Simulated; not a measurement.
Values are calculated unless marked as measured or tabulated.
The iodine ion I19+, configuration [Ar] 3d10 4s1.5 4p4 5s0.5 (fractional occupations, a model configuration). Level of theory: Dirac Kohn-Sham, PBE, spin-unpolarised, spherical densities, point nucleus; open shells are shared between the two j in proportion to 2j + 1 (a radial shooting solver on a logarithmic mesh with Libxc functionals).

Unscreened Slater integrals over Kohn-Sham orbitals (eV). Large and small components are both included.

\begin{tabular}{lr}
integral & value \\ \hline
F0(5s1/2,5s1/2) & 20.291 \\
F0(5s1/2,4p3/2) & 24.142 \\
G1(5s1/2,4p3/2) & 2.4694 \\
F0(5s1/2,4p1/2) & 24.278 \\
G1(5s1/2,4p1/2) & 2.4564 \\
F0(5s1/2,4s1/2) & 24.351 \\
G0(5s1/2,4s1/2) & 1.8041 \\
F0(4p3/2,4p3/2) & 34.926 \\
F2(4p3/2,4p3/2) & 18.394 \\
F0(4p3/2,4p1/2) & 35.368 \\
G2(4p3/2,4p1/2) & 18.536 \\
F0(4p3/2,4s1/2) & 35.622 \\
G1(4p3/2,4s1/2) & 24.236 \\
F0(4p1/2,4p1/2) & 35.836 \\
F0(4p1/2,4s1/2) & 36.101 \\
G1(4p1/2,4s1/2) & 24.593 \\
F0(4s1/2,4s1/2) & 36.385 \\
\end{tabular}

Timing: the calculation behind this took 0.1 s (wall time) on one thread (processor not recorded).
